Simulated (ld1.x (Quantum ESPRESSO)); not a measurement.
**cerium (Ce): RRKJ pseudisation with Wu–Cohen, scalar-relativistic reference atom.**

cerium, norm-conserving RRKJ (Kleinman–Bylander form), made with ld1.x (Quantum ESPRESSO) 7.5 (Wu–Cohen, scalar-relativistic). Core [Kr] 4d10, reference 4f1 5s2 5p6 5d1 6s1 6p0 (charge +1). Waves: 5s (bound): rc 2.70 bohr; 5p (bound): rc 2.82 bohr; 5d (bound): rc 3.90 bohr; 4f (bound): rc 1.10 bohr. Local part: all-electron potential smoothed inside 3.50 bohr (lloc = -1). Core correction: none. rho0 = 0.005.

Occupied shells without a wave of their own: 6s. They enter only through the test configuration that unscreens the potential.

All-electron outer shells of the reference configuration (Wu–Cohen, scalar-relativistic, ld1.x):

```csv
shell,level (eV),outermost node (bohr),outermost maximum (bohr)
4p,-216.86,0.33,0.62
4d,-116.37,0.31,0.66
5s,-46.53,0.75,1.37
5p,-29.12,0.81,1.55
4f,-11.34,–,0.71
5d,-8.58,0.92,2.12
6s,-8.49,1.81,3.54
6p,-5.39,2.12,4.33
```

Calculated quality:

* Cutoffs needed: 160 Ry and 180 Ry (the cutoffs (Ry, on a coarse ladder) from which the occupation-weighted sum of valence levels, in a spherical-Bessel basis at the reference potential, stays within 10 and 1 mRy of its value at 400 Ry)
* Ghost test: no extra level below or beside the all-electron valence levels (s, p, d, f tested) (spherical-Bessel basis up to 400 Ry, 20 bohr box)
* Configuration tests: no test is counted, since the test run did not reproduce the reference configuration

Generation and tests took about 3.3 s on one core of a shared server CPU.
